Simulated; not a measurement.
**What a proton shuttle does**

C₂H₈Si (C[SiH2]C) + HF → C₂H₇FSi (C[SiH](C)F) + H₂ (links in brackets), a four-centre ligand exchange, has a barrier of 1.535 eV above its start structure and a step energy of -1.206 eV. One HF is now added to the ring of the saddle, taking the hydrogen and handing on one of its own. Gas-phase electronic energies, without zero-point energy, by CCSD(T) at an estimated basis limit (MP2 extrapolated from triple and quadruple zeta, plus CCSD(T) − MP2 in triple zeta); the program, def2-TZVPP and QZVPP, frozen cores, on PBE0-D4/def2-TZVP structures. Extrapolation: Hartree–Fock as exp(−7.88 √X), correlation as X^−2.97. Each barrier counts from its own start structure, which holds all the molecules, is reached by relaxing down from the saddle and may not be the deepest complex; no counterpoise correction.

Question: What are the barrier and the step energy with the shuttle? (To be estimated.)

Answer: By the calculation: Barrier 1.535 eV, 0.000 eV lower than without; step energy -1.198 eV, both from the start structure. Counted from all the molecules apart, the saddle lies at 1.136 eV with the shuttle and at 1.412 eV without; the start well goes from -0.123 to -0.399 eV. At the saddle the angle at each passing proton is F–H···H 149° without the shuttle, against F–H···F 158° and F–H···H 167° with it. Bringing in the extra molecule costs entropy, which these electronic energies leave out.

T1 diagnostic: at most 0.012.

For scale, one of the runs: CCSD(T)/def2-TZVPP, 306 basis functions, launched by `dft run in.yaml --threads 8 --pin off --events-out ev --progress --plain --max-ram 19148MiB`. Hardware: 8 CPU threads of an Arm Neoverse N1, shared host. Wall time 6.8 min; peak host memory 11 GiB.
